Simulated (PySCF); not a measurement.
**Ga2As2H8O**

Ga2As2H8O is a small molecule, neutral, singlet. The structure, one conformer, was relaxed in the gas phase by PBE0-D3(BJ)/def2-SVP. No frequency run checks that it is a minimum.

SMILES: O[AsH+]1[GaH2-][AsH2+][GaH2-]1

```tsv
atom	x (Å)	y (Å)	z (Å)
Ga1	0.873	1.538	-0.960
As2	-0.809	1.338	0.930
Ga3	-1.398	-1.093	0.581
As4	0.604	-0.963	-0.938
O5	2.003	-1.606	-0.017
H6	2.284	1.971	-0.452
H7	0.089	2.109	-2.193
H8	-0.287	1.675	2.303
H9	-1.976	2.290	0.867
H10	-1.000	-1.972	1.819
H11	-2.746	-1.175	-0.213
H12	0.661	-1.766	-2.227
H13	1.712	-2.362	0.508
```

Shieldings: GIAO PBE0/pcSseg-1. Shifts are against computed references at the same level: H TMS (σ 31.27 ppm). Core levels by delta-SCF with SCAN, pcX-2 on the ionised atom and pcseg-1 elsewhere, spin-free X2C; from the vacuum level, for chosen atoms.

Give the shieldings and core levels atom by atom.


| atoms | bonded to | σ (ppm) | δ (ppm) | core level (eV) |
| --- | --- | --- | --- | --- |
| Ga1 | 2 As + 2 H | 1507.5 | - | - |
| As2 | 2 Ga + 2 H | 1766.8 | - | - |
| Ga3 | 2 As + 2 H | 1506.5 | - | - |
| As4 | 2 Ga + 1 O + 1 H | 1079.0 | - | - |
| O5 | 1 As + 1 H | 357.8 | - | 1s 538.28 |
| H6 | 1 Ga | 26.13 | 5.14 | - |
| H7 | 1 Ga | 26.38 | 4.89 | - |
| H8 | 1 As | 27.75 | 3.52 | - |
| H9 | 1 As | 27.84 | 3.43 | - |
| H10 | 1 Ga | 26.42 | 4.85 | - |
| H11 | 1 Ga | 26.36 | 4.91 | - |
| H12 | 1 As | 23.86 | 7.41 | - |
| H13 | 1 O | 31.03 | 0.24 | - |

Values are those of this one static structure; atoms that internal rotation interchanges would show their mean in an NMR spectrum.

By CAM-B3LYP/def2-SVPD (TDDFT singlets, Tamm-Dancoff triplets, ionisation by delta-SCF), where does absorption start, and what does vertical ionisation take?

The lowest singlet lies at 4.71 eV (f 0.005), the strongest of the first 6 at 6.12 eV (f 0.106), the lowest triplet at 4.19 eV; vertical ionisation takes 9.08 eV.

Shieldings and excitations lack spin-orbit coupling, which matters at and next to atoms heavier than Zn.

Run times: 3 timed runs behind this (inputs of 13 atoms) needed 14 s to 8.9 min of wall time each, on one thread of Arm Neoverse V1. Among them: PBE0/pcSseg-1 NMR shielding, 72 s; TDDFT CAM-B3LYP/def2-SVPD, 8.9 min. This isn't a like-for-like benchmark. The hosts were shared, so the times are rough.
